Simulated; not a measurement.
Dynamic dipole polarisability and lines of the radon ion Rn8+, [Xe] 4f14 5d10. Calculated with a radial shooting solver on a logarithmic mesh with Libxc functionals: scalar-relativistic Kohn-Sham, PBE, spin-unpolarised, spherical densities, finite nucleus; Fermi nuclear charge, rms radius of each element as measured or else 0.836 A^(1/3) + 0.57 fm. Time-dependent linear response with the Hartree and adiabatic LDA kernel, continuum included through the Sternheimer equations, no spin-orbit coupling, so fine structure and intercombination lines are absent. Lines are the poles of the dipole polarisability below minus the highest occupied eigenvalue, found on a grid refined at the orbital gaps; the lowest seven at most are given, and weak or close lines can be missed. The first line takes the name of the lowest orbital gap if no other gap lies below it; otherwise a line is named after a gap within 0.6 % of it, if that gap stands alone.

photon energy (eV),alpha (bohr^3)
0,1.516
2.408,1.517
16.853,1.586
31.299,1.800
45.744,2.446
60.190,0.01004
74.636,3.923

Lines (eV, oscillator strength): 56.836 (21.81 nm, 5d-6p), f = 1.20; 74.295 (16.69 nm, unassigned), f = 0.0860; 82.164 (15.09 nm, unassigned), f = 2.01; 96.972 (12.79 nm, 5d-7p), f = 0.415; 107.36 (11.55 nm, unassigned), f = 1.76; 114.62 (10.82 nm, 5d-8p), f = 0.0869. Higher lines, where found, are left out when the end of the mesh affects them. Those listed give 43 % of the static polarisability (sum of f/w^2). Orbital energy gaps for comparison: 5d-6p 55.657 eV; 5d-5f 72.656 eV; 5d-7p 96.600 eV; 5d-6f 104.00 eV; 5d-8p 114.50 eV.

The calculation behind this needed 4.5 s of wall time on one thread (processor not recorded).
